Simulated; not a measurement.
Results of a calculation; reference values are marked as such.
Q: Ionisation of Cm3+, [Rn] 5f7, to Cm4+, [Rn] 5f6, under several functionals. Scalar-relativistic Kohn-Sham, spin-unpolarised, spherical densities, point nucleus; a radial shooting solver on a logarithmic mesh with Libxc functionals. Known Delta-SCF values: exchange-only B88 36.956 eV. What does exchange-only LDA give, and what is its highest occupied eigenvalue?

A: 36.872 eV by Delta-SCF; the 5f eigenvalue is -29.279 eV. NIST: 37.7 eV (semi-empirical).

Beside tabulated values, note that spin-unpolarised runs miss the spin-polarisation part of the exchange energy of open shells, and scalar-relativistic runs lack spin-orbit coupling.

Run times: 12 timed runs behind this needed 0.19 to 0.21 s of wall time each (median 0.21 s), on one thread (processor not recorded).
